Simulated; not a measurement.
Reactions of BH$_{6}$NOSi, SMILES `NB[SiH2]O`.

Program: an electronic-structure code. Geometries: PBE0-D4/def2-TZVP. ΔE: electronic, gas phase. CCSD(T)/CBS is the MP2 limit (def2-TZVPP, def2-QZVPP) plus CCSD(T) − MP2 in def2-TZVPP, frozen cores. This one scheme is used for every species. DFT in def2-TZVPP. B3LYP here is the variant with VWN-RPA as its local correlation; programs differ in this. def2 core potentials past Kr. For Ge, Se, Sn outer-core shells are correlated without core-valence functions, which leaves a few kJ/mol of doubt a bond. Scalar relativity is left out up to krypton. Each species was taken in one conformer, which may not be the lowest.

```csv
reaction,B3LYP-D4 (kJ/mol),r2SCAN-D4 (kJ/mol),ωB97X-V (kJ/mol),CCSD(T)/CBS(def2) (kJ/mol)
`NB[SiH2]O` + `[CH3][SnH2][SiH2]Cl` → `C[SiH2]BN` + `[OH][SnH2][SiH2]Cl`,54,51,53,57
`NB[SiH2]O` + `FC([SiH3])O[SiH3]` → `O[SiH2]BO[SiH3]` + `NC(F)[SiH3]`,-9,-8,-9,-11
`NB[SiH2]O` + `O[Si](F)(Cl)Cl` → `O[SiH2]O[Si](F)(Cl)Cl` + `BN`,-161,-153,-155,-159
`NB[SiH2]O` + `N=CO` → `NB/N=C/O` + `O[SiH3]`,-94,-93,-90,-90
`NB[SiH2]O` + `N=CS` → `B[SiH2]O` + `N=C(N)S`,160,156,155,162
`NB[SiH2]O` + `PS` → `NBPS` + `O[SiH3]`,-27,-28,-26,-29
`NB[SiH2]O` + `CS[CH2][ZnH]` → `O[SiH2][BH][ZnH]` + `CSCN`,199,202,194,201
`NB[SiH2]O` + `C[O][GeH2][OH]` → `O[SiH2][O][GeH2][OH]` + `CBN`,-253,-256,-251,-260
`NB[SiH2]O` + `C[SiH](O)[SiH3]` → `C[SiH]([SiH3])BN` + `O[SiH2]O`,-36,-40,-36,-39
`NB[SiH2]O` + `FCO[SiH2][SeH]` → `O[SiH2]OCF` + `NB[SiH2][SeH]`,-24,-25,-23,-25
```

Largest T1 diagnostic: 0.015, for `NB/N=C/O`.

Wall-clock times of runs on species here (5 to 15 atoms): PBE0-D4/def2-TZVPP single point (30 runs), 0.65 to 7.5 s each on 2 to 4 threads, plus one NVIDIA H100 GPU for one of the runs; CCSD(T)/def2-TZVPP single point (28 runs), 2.1 s to 16 min each on 2 to 4 threads, plus one NVIDIA H100 GPU for 2 of the runs. They ran on various AMD EPYC, Arm Neoverse and Intel Xeon processors (where recorded). Some hosts and some GPUs were shared, and the program was a development build.
